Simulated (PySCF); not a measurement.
C5H12Si, singlet, at a GFN2-xTB geometry.

Here is a job for PySCF.
```python
from pyscf import gto, scf, mp

mol = gto.M(
    atom='''
C     2.09969304   -0.88807633    1.07024251
C     1.47938131    0.16669378    0.56540590
Si   -0.27822790    0.14471539   -0.14823312
C    -0.70932913    1.91047222   -0.72535719
C    -1.51414155   -0.41817328    1.19381653
C    -0.35896631   -1.05961472   -1.62774492
H     3.10234198   -0.84227493    1.46909345
H     1.62846602   -1.85714423    1.10860404
H     2.01189694    1.11072167    0.55795147
H    -1.70950775    1.95608508   -1.14523564
H    -0.01891182    2.25685325   -1.48854468
H    -0.66873842    2.61671776    0.09848447
H    -1.50559261    0.25399108    2.04664380
H    -2.52948007   -0.44910483    0.80955198
H    -1.27089795   -1.41123062    1.55889485
H     0.32384535   -0.76219016   -2.41800042
H    -0.09054437   -2.06777118   -1.32728167
H    -1.35751067   -1.09847816   -2.05307519
''',
    basis='3-21g',
    verbose=4,
)

mf = scf.RHF(mol)
mf.kernel()

pt = mp.MP2(mf)
pt.kernel()
print('E(MP2) = %.10f' % pt.e_tot)
```

What does this run give for the SCF-reference Mulliken (on the basis functions themselves) charges in atom order, number of basis functions, SCF-reference HOMO-LUMO gap, nuclear repulsion energy, SCF-reference HOMO energy, SCF-reference dipole moment?


```yaml
SCF-reference Mulliken (on the basis functions themselves) charges in atom order: C1 -0.41, C2 -0.74, Si3 1.92, C4 -1.09, C5 -1.08, C6 -1.08, H7 0.21, H8 0.20, H9 0.21, H10 0.21, H11 0.21, H12 0.21, H13 0.21, H14 0.20, H15 0.21, H16 0.21, H17 0.21, H18 0.20
number_of_basis_functions: 82
SCF-reference HOMO-LUMO gap: 14.23 eV
nuclear_repulsion_energy: 296.6713 Eh
SCF-reference HOMO energy: -9.97 eV
SCF-reference dipole moment: 0.11 D
```
